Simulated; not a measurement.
The numbers below are computed, except where a source is named.
How relativity changes the ionisation of the neptunium ion Np3+ ([Rn] 5f4) to Np4+ ([Rn] 5f3). Spin-unpolarised spherical Kohn-Sham, PBE, point nucleus unless stated (finite: rms radius 5.7436 fm), a radial shooting solver on a logarithmic mesh with Libxc functionals. A level marked "c x" has the speed of light scaled by that factor and shares open shells by 2j + 1; other Dirac levels either fill j = l - 1/2 first or share by 2j + 1.

level                               E(Np3+) (hartree)  E(Np4+) (hartree)  IE (eV)   HOMO  <r> HOMO (bohr)
non-rel.                                  -26334.2618        -26332.7587   40.900     5f            1.228
scalar-rel.                               -28765.9508        -28764.6939   34.203     5f            1.347
scalar-rel., finite nucleus               -28746.9247        -28745.6674   34.214     5f            1.347
Dirac, 2j+1 shares                        -28878.0413        -28876.7954   33.904  5f7/2            1.369
Dirac, low j first                        -28878.1253        -28876.8648   34.299  5f5/2            1.340
Dirac, 2j+1 shares, finite nucleus        -28858.6253        -28857.3789   33.916  5f7/2            1.369
Dirac, c x 3                              -26557.0229        -26555.5484   40.122  5f7/2            1.241
Dirac, c x 10                             -26353.8790        -26352.3786   40.830  5f7/2            1.230
Dirac, c x 100                            -26334.4575        -26332.9545   40.899  5f7/2            1.229

NIST Atomic Spectra Database: 33.8 eV (semi-empirical). The relativistic part of the total energy of Np3+ is -2524 hartree (Dirac, 2j+1 shares, finite nucleus), 9.6 % of the non-relativistic value. Spin polarisation and multiplet splitting of open shells are left out at every level.

Beside tabulated values, note that relativity, absent from the non-relativistic runs, is large for the heavy elements, and spin-unpolarised runs miss the spin-polarisation part of the exchange energy of open shells, and scalar-relativistic runs lack spin-orbit coupling.

Time and hardware: 18 timed runs behind this needed 0.14 to 0.25 s of wall time each (median 0.22 s), on one thread (processor not recorded).
